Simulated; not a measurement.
Problem. All-electron atom: neutral americium in [Rn] 5f7 7s1.5 7p0.5 (fractional occupations, a model configuration). All-electron calculation, Dirac Kohn-Sham, PBEsol, spin-unpolarised, spherical densities, point nucleus; open shells fill j = l - 1/2 first. Program: a radial shooting solver on a logarithmic mesh with Libxc functionals. Some entries of the table are withheld. Estimate them.

orbital,occ.,eigenvalue (eV),r(max) (bohr)
1s1/2,2,-125296.8,0.007640
2s1/2,2,-23686.65,0.04616
2p1/2,2,-22856.52,0.03265
2p3/2,4,-18359.78,0.04199
3s1/2,2,(1),0.1305
3p1/2,2,-5663.001,0.1206
3p3/2,4,-4618.065,0.1391
3d3/2,4,-4033.103,0.1067
3d5/2,6,-3825.155,0.1115
4s1/2,2,-1565.879,0.2901
4p1/2,2,-1395.240,0.2858
4p3/2,4,-1118.293,0.3213
4d3/2,4,-849.7829,0.3085
4d5/2,6,-799.4463,0.3185
4f5/2,6,-445.8934,0.2687
4f7/2,8,-432.4139,0.2731
5s1/2,2,-351.3401,0.5974
5p1/2,2,-283.5419,(2)
5p3/2,4,-215.3367,(3)
5d3/2,4,-116.6821,0.7348
5d5/2,6,-106.5544,0.7583
6s1/2,2,-50.9681,1.267
6p1/2,2,-31.4197,1.382
6p3/2,4,-20.8467,1.592
7s1/2,1.5,-4.2632,3.412
5f5/2,6,-3.3654,(4)
5f7/2,1,-2.2275,(5)
7p1/2,0.5,-1.6316,4.470
7p3/2,0,-1.0649,5.270

Solution. 
(1) 3s1/2 eigenvalue (eV): -6038.935
(2) 5p1/2 r(max) (bohr): 0.6128
(3) 5p3/2 r(max) (bohr): 0.6855
(4) 5f5/2 r(max) (bohr): 0.9513
(5) 5f7/2 r(max) (bohr): 0.9717

Run time: the run behind this took 0.33 s of wall time on one thread (processor not recorded).
